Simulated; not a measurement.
Reactions of C3H10Si2 (`CC1[SiH2]C[SiH2]1`).

Calculated with an electronic-structure code (gas phase, PBE0-D4/def2-TZVP geometries, no zero-point term in ΔE). CCSD(T)/CBS adds triple-zeta CCSD(T) − MP2 to the extrapolated MP2 energy (def2 sets, frozen cores). This one scheme is used for every species. Triplets are unrestricted, without spin–orbit coupling.

**Question.** Order these by ΔE at CCSD(T)/CBS, lowest first. (An estimate is asked.)
A. `CC1[SiH2]C[SiH2]1` + H₂ → `C1[SiH2]C[SiH2]1` + CH₄
B. `CC1[SiH2]C[SiH2]1` → `C[Si]1([SiH3])CC1`
C. `CC1[SiH2]C[SiH2]1` → `C1[SiH2]C[SiH2]1` + `[CH2]` (triplet)
D. `CC1[SiH2]C[SiH2]1` → `C[SiH]1C[SiH2]C1`

**Answer.** A (-80.0 kJ/mol), D (-58.6 kJ/mol), B (+76.6 kJ/mol), C (+423.1 kJ/mol).

Largest T1 diagnostic: 0.011, for `C[Si]1([SiH3])CC1`.

Wall-clock times of runs on species here: PBE0-D4/def2-TZVP vibrational analysis (6 runs), 0.15 s to 3.6 min each. They ran on 2 to 4 threads of AMD EPYC 7R13 or Intel Xeon 6975P-C (where recorded). Some shared hosts; development build.
